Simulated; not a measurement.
Cs II, 54 electrons, occupied as [Kr] 4d8 5s2 5p6 4f2 (not the ground configuration).

All-electron calculation, scalar-relativistic Kohn-Sham, BP86, spin-polarised, spherical densities, point nucleus; open shells are filled with parallel spins first (spin-orbit coupling, left out, can overturn this in heavy ions). Program: a radial shooting solver on a logarithmic mesh with Libxc functionals.

Energy parts (hartree):
total: -7781.9176
kinetic: 8199.8086
electron-nucleus: -18799.2275
Hartree: 3009.9573
exchange-correlation: -192.4559

Orbitals (lengths in bohr, moments of r in powers of bohr; r(max) is where P^2 peaks):
orbital  occ.  eigenvalue (hartree)      <r>      <r^4>   r(max)      <r^2>
1s up       1             -1316.717  0.02611  2.245e-06  0.01678  0.0009249
1s down     1             -1316.717  0.02611  2.244e-06  0.01678  0.0009249
2s up       1             -207.2802   0.1121  0.0003774  0.09487    0.01483
2s down     1             -207.2507   0.1121  0.0003773  0.09487    0.01482
2p up       3             -186.0318  0.09819  0.0002741  0.07618    0.01177
2p down     3             -186.0087  0.09818  0.0002740  0.07617    0.01177
3s up       1             -43.66508   0.2988    0.01580   0.2723     0.1020
3s down     1             -43.64118   0.2988    0.01577   0.2723     0.1020
3p up       3             -36.82969   0.2968    0.01654   0.2664     0.1021
3p down     3             -36.80388   0.2967    0.01650   0.2664     0.1020
3d up       5             -26.81294   0.2732    0.01409   0.2201    0.08815
3d down     5             -26.78016   0.2731    0.01404   0.2202    0.08806
4s up       1              -8.75546   0.6902     0.4204   0.6405     0.5373
4s down     1              -8.63435   0.6900     0.4208   0.6400     0.5372
4p up       3              -6.55187   0.7324     0.5571   0.6698     0.6097
4p down     3              -6.43048   0.7326     0.5595   0.6693     0.6103
4d up       5              -3.33506   0.8187     0.9915   0.7134     0.7778
4d down     3              -3.21695   0.8210      1.012   0.7131     0.7833
4f up       2              -0.10207    1.795      159.6   0.8426      5.323
5s up       1              -1.32555    1.672      14.73    1.498      3.147
5s down     1              -1.27811    1.690      15.40    1.511      3.216
5p up       3              -0.79840    1.966      30.05    1.705      4.392
5p down     3              -0.76299    1.991      31.66    1.723      4.504

The highest occupied level is 4f up at -2.777 eV. The density falls to 0.001 e/bohr^3 at r = 4.09 bohr.

Timing: the calculation behind this took 0.27 s of wall time on one thread (processor not recorded).
